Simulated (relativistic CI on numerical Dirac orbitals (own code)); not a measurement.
Forbidden lines of Lv⁴¹⁺

Computed by Dirac-Coulomb-Breit CI, separate exchange-only KLI orbitals for each configuration, model QED (radiative potential, 1s self-energy scaled to tabulated hydrogen-like ionisation energies up to Z = 110 and extrapolated), unscaled Slater integrals (own radial code, finite nucleus).

Configurations in the expansion (outside the closed core [Kr] 4d10): 4f14 5s2 5p6 5d7, 4f14 5s2 5p6 5d6 5f, 4f14 5s2 5p5 5d8, 4f14 5s2 5p4 5d9, 4f14 5s2 5p6 5d6 5g, 4f14 5s2 5p6 5d6 6s, 4f14 5s 5p6 5d8, 4f14 5s2 5p6 5d5 5f 6s, 4f14 5s2 5p6 5d6 6p, 4f14 5s2 5p6 5d5 6s2, 4f14 5p6 5d9, 4f14 5s2 5p6 5d5 5g 6s, 4f14 5s 5p5 5d9, 4f13 5s2 5p6 5d8, 4f14 5p6 5d8 6s. Levels of other configurations are missing.

| λ vac (nm) | Lower | Upper | Type | A (s⁻¹) | E lower (eV) | E upper (eV) |
| --- | --- | --- | --- | --- | --- | --- |
| 5.2761 | 4f14 5s2 5p6 5d7 4F_9/2 [1] | 4f14 5s2 5p6 5d6 5f 4H°_13/2 [37] | M2 | 1.12e+05 | 0.000 | 234.991 |
| 5.4081 | 4f14 5s2 5p6 5d7 2H_11/2 [9] | 4f14 5s2 5p6 5d6 5f 6H°_15/2 [109] | M2 | 2.73e+04 | 52.122 | 281.378 |
| 21.281 | 4f14 5s2 5p6 5d7 4P_3/2 [6] | 4f14 5s2 5p6 5d7 2D_5/2 [18] | M1 | 7.26e+04 | 49.401 | 107.661 |
| 21.570 | 4f14 5s2 5p6 5d7 2P_3/2 [2] | 4f14 5s2 5p6 5d7 2D_3/2 [12] | M1 | 1.15e+05 | 3.878 | 61.358 |
| 21.607 | 4f14 5s2 5p6 5d7 4P_5/2 [7] | 4f14 5s2 5p6 5d7 2D_5/2 [18] | M1 | 4.54e+05 | 50.278 | 107.661 |
| 22.706 | 4f14 5s2 5p6 5d7 2D_5/2 [3] | 4f14 5s2 5p6 5d7 2D_3/2 [12] | M1 | 3.06e+05 | 6.753 | 61.358 |
| 22.897 | 4f14 5s2 5p6 5d7 4F_9/2 [1] | 4f14 5s2 5p6 5d7 2F_7/2 [10] | M1 | 4.78e+04 | 0.000 | 54.148 |
| 23.169 | 4f14 5s2 5p6 5d7 2F_7/2 [10] | 4f14 5s2 5p6 5d7 2D_5/2 [18] | M1 | 1.72e+05 | 54.148 | 107.661 |
| 23.365 | 4f14 5s2 5p6 5d7 4F_7/2 [4] | 4f14 5s2 5p6 5d7 2G_7/2 [17] | M1 | 3.62e+05 | 46.291 | 99.356 |
| 23.531 | 4f14 5s2 5p6 5d7 2F_5/2 [11] | 4f14 5s2 5p6 5d7 2D_5/2 [18] | M1 | 4.49e+05 | 54.970 | 107.661 |
| 23.788 | 4f14 5s2 5p6 5d7 4F_9/2 [1] | 4f14 5s2 5p6 5d7 2H_11/2 [9] | M1 | 6.35e+04 | 0.000 | 52.122 |
| 24.110 | 4f14 5s2 5p6 5d7 4F_5/2 [13] | 4f14 5s2 5p6 5d7 2D_3/2 [19] | M1 | 1.88e+06 | 95.111 | 146.535 |
| 24.151 | 4f14 5s2 5p6 5d6 5f 2I°_13/2 [28] | 4f14 5s2 5p6 5d6 5f 2K°_15/2 [90] | M1 | 8.37e+04 | 225.161 | 276.498 |
| 24.267 | 4f14 5s2 5p6 5d7 2P_3/2 [2] | 4f14 5s2 5p6 5d7 2F_5/2 [11] | M1 | 4.75e+04 | 3.878 | 54.970 |
| 24.549 | 4f14 5s2 5p6 5d7 4F_9/2 [5] | 4f14 5s2 5p6 5d7 2G_7/2 [17] | M1 | 4.91e+05 | 48.851 | 99.356 |
| 24.735 | 4f14 5s2 5p6 5d7 4P_3/2 [14] | 4f14 5s2 5p6 5d7 2D_3/2 [19] | M1 | 9.71e+05 | 96.410 | 146.535 |
| 24.812 | 4f14 5s2 5p6 5d7 4F_9/2 [5] | 4f14 5s2 5p6 5d7 2H_9/2 [16] | M1 | 7.04e+05 | 48.851 | 98.821 |
| 25.263 | 4f14 5s2 5p6 5d7 4P_5/2 [7] | 4f14 5s2 5p6 5d7 2G_7/2 [17] | M1 | 2.98e+04 | 50.278 | 99.356 |
| 25.283 | 4f14 5s2 5p6 5d7 4P_3/2 [6] | 4f14 5s2 5p6 5d7 4P_1/2 [15] | M1 | 3.64e+05 | 49.401 | 98.439 |
| 25.380 | 4f14 5s2 5p6 5d7 4F_9/2 [1] | 4f14 5s2 5p6 5d7 4F_9/2 [5] | M1 | 7.39e+05 | 0.000 | 48.851 |
| 25.396 | 4f14 5s2 5p6 5d7 4F_7/2 [4] | 4f14 5s2 5p6 5d7 4F_5/2 [13] | M1 | 1.93e+06 | 46.291 | 95.111 |
| 25.714 | 4f14 5s2 5p6 5d7 2D_5/2 [3] | 4f14 5s2 5p6 5d7 2F_5/2 [11] | M1 | 2.69e+05 | 6.753 | 54.970 |
| 25.778 | 4f14 5s2 5p6 5d7 4P_1/2 [15] | 4f14 5s2 5p6 5d7 2D_3/2 [19] | M1 | 1.66e+05 | 98.439 | 146.535 |
| 25.912 | 4f14 5s2 5p6 5d7 2P_1/2 [8] | 4f14 5s2 5p6 5d7 4P_1/2 [15] | M1 | 1.15e+06 | 50.591 | 98.439 |
| 26.055 | 4f14 5s2 5p6 5d6 5f 4H°_13/2 [37] | 4f14 5s2 5p6 5d6 5f 2K°_15/2 [118] | M1 | 1.79e+05 | 234.991 | 282.576 |
| 26.159 | 4f14 5s2 5p6 5d7 2D_5/2 [3] | 4f14 5s2 5p6 5d7 2F_7/2 [10] | M1 | 1.08e+05 | 6.753 | 54.148 |
| 26.374 | 4f14 5s2 5p6 5d7 4P_3/2 [6] | 4f14 5s2 5p6 5d7 4P_3/2 [14] | M1 | 1.00e+06 | 49.401 | 96.410 |
| 26.542 | 4f14 5s2 5p6 5d7 2P_3/2 [2] | 4f14 5s2 5p6 5d7 2P_1/2 [8] | M1 | 8.87e+05 | 3.878 | 50.591 |
| 26.550 | 4f14 5s2 5p6 5d7 2H_11/2 [9] | 4f14 5s2 5p6 5d7 2H_9/2 [16] | M1 | 4.31e+05 | 52.122 | 98.821 |
| 26.721 | 4f14 5s2 5p6 5d7 2P_3/2 [2] | 4f14 5s2 5p6 5d7 4P_5/2 [7] | M1 | 3.60e+05 | 3.878 | 50.278 |
| 26.777 | 4f14 5s2 5p6 5d7 2D_3/2 [12] | 4f14 5s2 5p6 5d7 2D_5/2 [18] | M1 | 3.41e+05 | 61.358 | 107.661 |
| 26.783 | 4f14 5s2 5p6 5d7 4F_9/2 [1] | 4f14 5s2 5p6 5d7 4F_7/2 [4] | M1 | 1.20e+06 | 0.000 | 46.291 |
| 26.876 | 4f14 5s2 5p6 5d7 4P_5/2 [7] | 4f14 5s2 5p6 5d7 4P_3/2 [14] | M1 | 9.39e+05 | 50.278 | 96.410 |
| 26.916 | 4f14 5s2 5p6 5d6 5f 4I°_15/2 [40] | 4f14 5s2 5p6 5d6 5f 2K°_15/2 [118] | M1 | 1.30e+05 | 236.513 | 282.576 |
| 27.124 | 4f14 5s2 5p6 5d7 4P_3/2 [6] | 4f14 5s2 5p6 5d7 4F_5/2 [13] | M1 | 2.61e+05 | 49.401 | 95.111 |
| 27.236 | 4f14 5s2 5p6 5d7 2P_3/2 [2] | 4f14 5s2 5p6 5d7 4P_3/2 [6] | M1 | 5.87e+05 | 3.878 | 49.401 |
| 27.426 | 4f14 5s2 5p6 5d7 2F_7/2 [10] | 4f14 5s2 5p6 5d7 2G_7/2 [17] | M1 | 1.98e+05 | 54.148 | 99.356 |
| 27.620 | 4f14 5s2 5p6 5d6 5f 2I°_13/2 [28] | 4f14 5s2 5p6 5d6 5f 4K°_15/2 [68] | M1 | 1.06e+05 | 225.161 | 270.050 |
| 27.635 | 4f14 5s2 5p6 5d6 5f 4I°_15/2 [40] | 4f14 5s2 5p6 5d6 5f 6H°_15/2 [109] | M1 | 7.28e+05 | 236.513 | 281.378 |
| 27.655 | 4f14 5s2 5p6 5d7 4P_5/2 [7] | 4f14 5s2 5p6 5d7 4F_5/2 [13] | M1 | 1.19e+05 | 50.278 | 95.111 |
| 27.754 | 4f14 5s2 5p6 5d7 2F_7/2 [10] | 4f14 5s2 5p6 5d7 2H_9/2 [16] | M1 | 1.03e+05 | 54.148 | 98.821 |
| 27.933 | 4f14 5s2 5p6 5d7 2F_5/2 [11] | 4f14 5s2 5p6 5d7 2G_7/2 [17] | M1 | 1.75e+05 | 54.970 | 99.356 |
| 28.486 | 4f14 5s2 5p6 5d7 2D_5/2 [3] | 4f14 5s2 5p6 5d7 4P_5/2 [7] | M1 | 3.68e+05 | 6.753 | 50.278 |
| 29.072 | 4f14 5s2 5p6 5d7 2D_5/2 [3] | 4f14 5s2 5p6 5d7 4P_3/2 [6] | M1 | 6.59e+05 | 6.753 | 49.401 |
| 31.358 | 4f14 5s2 5p6 5d7 2D_5/2 [3] | 4f14 5s2 5p6 5d7 4F_7/2 [4] | M1 | 1.31e+05 | 6.753 | 46.291 |

Terms are leading LS components. Brackets give the number of a level in order of energy, since labels repeat. The list gives strong lines, with weight on those to low levels, among the lowest 200 of 2980 levels, so that lines to higher ones, which can be the strongest, are missing. Levels whose partners in the same complex of configurations lie outside the list can be far off, and so can their lines. Rates are taken at the computed energies, electric ones in the length gauge.

At this charge energies of transitions that change n are usually good to better than 1 %, and those within a shell (Δn = 0) to a few per cent.

LS names give the leading component of a level, which can be under half, so a name can repeat, a term be missing and a line seem to break the LS rules.

Run time: the calculation behind this took 2.5 s of wall time on one thread (processor not recorded).
